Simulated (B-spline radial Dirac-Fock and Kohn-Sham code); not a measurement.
## X-ray emission lines of Sg⁸⁷⁺

System: seaborgium as Sg⁸⁷⁺, [Ar] 3d1 (predicted ground configuration).

Method: Dirac-Fock energy differences between relaxed states, corrected for Breit and QED terms. Computed with a radial B-spline solver. A line energy is the difference of two single-hole energies; the list is a selection of electric-dipole transitions between resolved j subshells. No correlation.

```tsv
line	energy (eV)	wavelength (Å)
Kβ1	159734.6	0.077619
Kβ3	157593.4	0.078673
Kα1	141117.3	0.087859
Kα2	133132.7	0.093128
Lβ3	27557.0	0.44992
Lβ4	25415.8	0.48782
Lη	24067.9	0.51514
Lℓ	16083.4	0.77088
```
